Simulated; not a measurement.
Results of a calculation; reference values are marked as such.
Isoelectronic series with 11 electrons, each ion in its NIST ground configuration. Code: a radial shooting solver on a logarithmic mesh with Libxc functionals. Model: scalar-relativistic Kohn-Sham, BLYP, spin-polarised, spherical densities, finite nucleus; open shells are filled with parallel spins first (spin-orbit coupling, left out, can overturn this in heavy ions); Fermi nuclear charge, rms radius of each element as measured or else 0.836 A^(1/3) + 0.57 fm. Total energies (hartree) and mean radii <r> (bohr) (* marks an orbital that is empty in some or all of the ions):

ion    configuration  E (hartree)  3p down*  3p up*  3s down*   3s up  2p down    2p up  2s down
Sm51+       [Ne] 3s1   -7675.4053    0.2210  0.2209    0.2280  0.2278  0.08372  0.08374  0.09536
Ho56+       [Ne] 3s1   -9092.7936    0.2016  0.2014    0.2072  0.2070  0.07653  0.07655  0.08668
Hf61+       [Ne] 3s1  -10653.7786    0.1850  0.1848    0.1893  0.1892  0.07037  0.07039  0.07916
Ir66+       [Ne] 3s1  -12367.3998    0.1707  0.1706    0.1738  0.1736  0.06502  0.06504  0.07255
Pb71+       [Ne] 3s1  -14244.2893    0.1583  0.1582    0.1601  0.1600  0.06033  0.06035  0.06668
Fr76+       [Ne] 3s1  -16297.1306    0.1474  0.1472    0.1479  0.1478  0.05619  0.05620  0.06140
U81+        [Ne] 3s1  -18541.7174    0.1377  0.1375    0.1369  0.1368  0.05248  0.05250  0.05661
Bk86+       [Ne] 3s1  -20998.5204    0.1290  0.1288    0.1269  0.1268  0.04916  0.04917  0.05222
No91+       [Ne] 3s1  -23690.1246    0.1212  0.1210    0.1177  0.1176  0.04615  0.04616  0.04815
Bh96+       [Ne] 3s1  -26647.5890    0.1141  0.1139    0.1092  0.1091  0.04341  0.04342  0.04436

Cost: 10 timed runs behind this took 0.11 to 0.12 s of wall time each (median 0.12 s), on one thread (processor not recorded).
